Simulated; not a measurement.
Results of a calculation; reference values are marked as such.
The radium ion Ra21+, 67 electrons, occupied as [Kr] 4d10 4f14 5s2 5p5.

Level of theory: Dirac Kohn-Sham, PBE, spin-unpolarised, spherical densities, point nucleus; open shells are shared between the two j in proportion to 2j + 1 (a radial shooting solver on a logarithmic mesh with Libxc functionals).

Energy parts (eV):
| part | energy |
|---|---|
| total | -677251.22 |
| kinetic | 813267.14 |
| electron-nucleus | -1701369.27 |
| Hartree | 222372.65 |
| exchange-correlation | -11521.74 |

Orbitals (lengths in bohr, moments of r in powers of bohr; <r^-3> diverges for s and p1/2):
orbital     occ.  eigenvalue (eV)  <r^-3>  small-component weight
1s1/2          2        -104514.0       -                1.15e-01
2s1/2          2        -19584.17       -                2.69e-02
2p1/2          2        -18871.54       -                2.70e-02
2p3/2          4        -15793.91   30090                2.32e-02
3s1/2          2        -5212.715       -                9.17e-03
3p1/2          2        -4890.573       -                9.12e-03
3p3/2          4        -4188.796    7334                8.01e-03
3d3/2          4        -3673.006    1300                7.90e-03
3d5/2          6        -3527.351    1025                7.62e-03
4s1/2          2        -1627.212       -                3.29e-03
4p1/2          2        -1484.013       -                3.19e-03
4p3/2          4        -1303.611    1905                2.77e-03
4d3/2          4        -1073.582   314.3                2.57e-03
4d5/2          6        -1039.781   242.0                2.46e-03
4f5/2          6        -738.3097   58.47                2.13e-03
4f7/2          8        -729.7140   55.10                2.09e-03
5s1/2          2        -672.8345       -                1.14e-03
5p1/2    1.66667        -615.7477       -                1.07e-03
5p3/2    3.33333        -567.0520   527.2                9.63e-04
5d3/2          0        -478.2463   81.12                8.43e-04
5d5/2          0        -469.5294   63.23                8.21e-04
6s1/2          0        -369.7130       -                5.43e-04

The highest occupied level is 5p3/2 at -567.05 eV. Summed over all electrons, <r^2> = 9.918 bohr^2, which gives a Langevin (diamagnetic) susceptibility term of -7.86 x 10^-6 cm^3/mol.

Cost: the calculation behind this took 0.18 s of wall time on one thread (processor not recorded).
